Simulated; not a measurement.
Consider the ligand exchange at a B–C bond: `BCC#C` + `N=C(F)S` → `B/N=C(/F)S` + `C#CC`.

Computed with an electronic-structure code on PBE0-D4/def2-TZVP structures; ΔE is electronic, products minus reactants. CCSD(T)/CBS adds triple-zeta CCSD(T) − MP2 to the extrapolated MP2 energy (def2 sets, frozen cores). This one scheme is used for every species. Functionals use def2-TZVPP. Each species was taken in one conformer, which may not be the lowest.

Problem. Is it downhill or uphill in electronic energy at CCSD(T)/CBS, and by how much? (An estimate is asked.)

Solution. Computed: Downhill: ΔE = -1.15 eV.

Problem. What do these levels give: r2SCANh-D4, B2PLYP, PBE-QIDH, MP2/def2-TZVPP, CCSD(T)/def2-TZVPP, CCSD/CBS(def2)? (Estimate.)

Solution. Computed: r2SCANh-D4 -1.25, B2PLYP -1.25, PBE-QIDH -1.19, MP2/def2-TZVPP -1.20, CCSD(T)/def2-TZVPP -1.16, CCSD/CBS(def2) -1.13 eV.

Largest T1 diagnostic among the species: 0.015.

At CCSD(T), def2-SVP lies −0.19 eV from the extrapolated value and def2-TZVPP −0.01 eV. From PBE to PBE0 (25 % exact exchange), in def2-TZVPP and without D4, ΔE moves by +0.06 eV.

Wall-clock times of runs on species here (6 to 9 atoms): CCSD(T)/def2-SVP single point (4 runs), 0.45 to 3.6 s each; PBE0-D4/def2-TZVP vibrational analysis (4 runs), 21 s to 1.8 min each. They ran on 2 to 4 threads of various Arm Neoverse and Intel Xeon processors (where recorded). Some hosts were shared, so the times are rough. The program was a development build.
